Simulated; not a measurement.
Reactions of BBrClF, SMILES `FB(Cl)Br`.

Isolated molecules relaxed with PBE0-D4/def2-TZVP; ΔE leaves out vibrations. CBS: MP2 limit from def2 TZ/QZ plus the TZ coupled-cluster correction, frozen cores. This one scheme is used for every species. DFT in def2-TZVPP. def2 core potentials past Kr. For Br, Ge, Zr outer-core shells are correlated without core-valence functions, which leaves a few kJ/mol of doubt a bond. Scalar relativity is left out up to krypton. One conformer a species, not always the lowest.

```tsv
reaction	PBE0-D4 (kcal/mol)	PBE-D4 (kcal/mol)	ωB97X-V (kcal/mol)
`FB(Cl)Br` + `C=C(F)F` → `FB(F)Cl` + `C=C(F)Br`	-14.9	-14.9	-15.4
`FB(Cl)Br` + `[SH][GeH2][Cl]` → `FBBr` + `[SH][GeH]([Cl])[Cl]`	1.8	2.2	1.2
`FB(Cl)Br` + `F[SiH]1[O][GeH2]1` → `FB(F)Br` + `Cl[SiH]1[O][GeH2]1`	-5.8	-5.1	-4.9
`FB(Cl)Br` + `C=N` → `C=NB(F)Br` + HCl	-0.2	-0.4	0.8
`FB(Cl)Br` + `CC1BO1` → `CB(Cl)Br` + `FC1BO1`	34.6	34.0	34.7
`FB(Cl)Br` + HCl → `FB(Cl)Cl` + HBr	-2.8	-2.7	-3.1
`FB(Cl)Br` + NH₃ → `NB(F)Cl` + HBr	-13.0	-11.9	-13.5
`FB(Cl)Br` + SiH₄ → `FB([SiH3])Br` + HCl	22.3	21.6	23.1
`FB(Cl)Br` + `O[SiH2]CC[SiH3]` → `FB(Cl)C[SiH3]` + `O[SiH2]CBr`	10.6	10.9	9.9
`FB(Cl)Br` + `CC(C)[NH][Zr]([Cl])([Cl])[Cl]` → `CC(C)NB(F)Cl` + `[Cl][Zr]([Cl])([Cl])[Br]`	-32.9	-31.1	-32.0
```

Task: Give the CCSD(T)/CBS values in the same order. (Estimate.)

Result: Computed: -17.2, 1.0, -4.8, 0.9, 36.2, -2.1, -12.4, 22.4, 9.6, -32.1 kcal/mol.

Largest T1 diagnostic: 0.016, for `FC1BO1`.

Wall times of runs on species here (2 to 16 atoms): PBE-D4/def2-TZVPP single point (28 runs), 0.25 to 4.1 s each on 2 to 4 threads, plus one NVIDIA H100 GPU for 3 of the runs; PBE0-D4/def2-TZVP vibrational analysis (25 runs), 1.5 s to 3.8 min each on 2 to 4 threads, plus one NVIDIA H100 GPU for 3 of the runs. They ran on various AMD EPYC, Arm Neoverse and Intel Xeon processors (where recorded). Some hosts and some GPUs were shared, so the times are rough. The program was a development build.
